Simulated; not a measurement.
`OC(F)O[SiH3]`. Charge 0, multiplicity 1.

```xyz
10

O     1.243   -1.650   -1.015
C     0.457   -1.031   -0.104
F     1.188   -0.721    1.033
O    -0.052    0.137   -0.607
Si   -0.889    1.254    0.301
H     1.798   -0.980   -1.433
H    -0.321   -1.733    0.212
H    -1.852    0.547    1.185
H     0.026    2.084    1.118
H    -1.598    2.094   -0.690
```

What are the harmonic wavenumbers in cm⁻¹ at PBE0-D4/def2-TZVP (finite differences of forces, unscaled)? (An estimate is asked.)

The program gave: 47, 124, 156, 314, 470, 519, 626, 714, 734, 844, 941, 952, 960, 1011, 1126, 1215, 1345, 1368, 1445, 2230, 2254, 2266, 3092, 3819.

Is this a minimum?

Yes, all 24 modes are real.

Give the ideal-gas thermochemistry at 298.15 K and 1 bar (rigid rotor, harmonic oscillator; point group C1, symmetry number 1).

Zero-point energy 170.9 kJ/mol; H(298) − E = 190.5 kJ/mol; entropy 338.7 J/(mol·K), of which translation 165.8, rotation 110.3, vibration 62.6; G(298) − E = 89.5 kJ/mol. Modes under 100 cm⁻¹ are hindered rotations or soft bends, so the harmonic entropy is rough.

And at 400, 500, 600, 800 and 1000 K?


| T (K) | H − E (kJ/mol) | S (J/mol/K) | G − E (kJ/mol) |
| --- | --- | --- | --- |
| 400 | 201.6 | 370.8 | 53.3 |
| 500 | 214.5 | 399.5 | 14.8 |
| 600 | 229.0 | 425.9 | -26.5 |
| 800 | 261.6 | 472.6 | -116.5 |
| 1000 | 297.5 | 512.6 | -215.1 |

Wall times of runs on this molecule (10 atoms): PBE0-D4/def2-TZVP relaxation, 43 s; PBE0-D4/def2-TZVP vibrational analysis, 2.2 min. They ran on 4 threads of Arm Neoverse V1. The hosts were shared with other jobs. The program was a development build.
